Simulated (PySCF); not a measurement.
Screening by computed properties: pick the candidate that meets the target.

Each SMILES stands for a single optimised conformer of the isolated species, non-relativistic unless stated; the electronic structure was computed with PySCF and density fitting.

Dipoles, sizes and rotational constants follow the conformer. The torsions of the flexible species, by atom-mapped SMILES:
- `[CH3:1]/[N:2]=[CH:3]\[C:4]([C:5]#[N:6])=[C:7]([CH3:8])[CH3:9]`: N2–C3–C4–C5 -38°
- `[CH2:1]=[CH:2][C@@H:3]1[C@@H:4]([CH3:5])[CH2:6][P@H:7]1=[O:8]`: C1–C2–C3–C4 129°
- `[CH3:1][N:2]([CH3:3])[c:4]1[cH:5][cH:6][cH:7][n:8][cH:9]1`: C1–N2–C4–C5 -5°
- `[CH3:1][CH:2]=[C:3]=[P:4][CH2:5][CH2:6][CH2:7][OH:8]`: C3–P4–C5–C6 74°, P4–C5–C6–C7 62°, C5–C6–C7–O8 -58°, H–O8–C7–C6 171°
- `[CH2:1]=[CH:2][P@@:3]1(=[O:4])[CH2:5][CH2:6][C@H:7]1[CH3:8]`: C1–C2–P3–O4 4°

Task: Wanted: smallest rotational constant between 0.9 GHz and 1.1 GHz (GFN2-xTB) and HOMO energy above -7.3 eV (PBE0/pcSseg-1), at GFN2-xTB geometries. Which candidate meets both?
A. `C(CCO)P=C=CC`
B. `C/N=C\C(C#N)=C(C)C`
C. `CN(C)c1cccnc1`
D. `C=C[P@@]1(=O)CC[C@H]1C`
E. `C=C[C@@H]1[C@@H](C)C[P@H]1=O`

Result: C. Computed values:
```csv
species,smallest rotational constant,HOMO energy
C(CCO)P=C=CC,0.829 GHz,-6.18 eV
C/N=C\C(C#N)=C(C)C,0.880 GHz,-7.13 eV
CN(C)c1cccnc1,0.944 GHz,-5.77 eV
C=C[C@@H]1[C@@H](C)C[P@H]1=O,1.013 GHz,-7.52 eV
C=C[P@@]1(=O)CC[C@H]1C,1.263 GHz,-7.41 eV
```

Run times: 5 timed runs behind this (PBE0/pcSseg-1 NMR shielding; inputs of 19 atoms) needed 28 s to 1.8 min of wall time each (median 42 s), on one thread of Arm Neoverse V1 (where recorded). Some hosts were shared, so the times are rough.
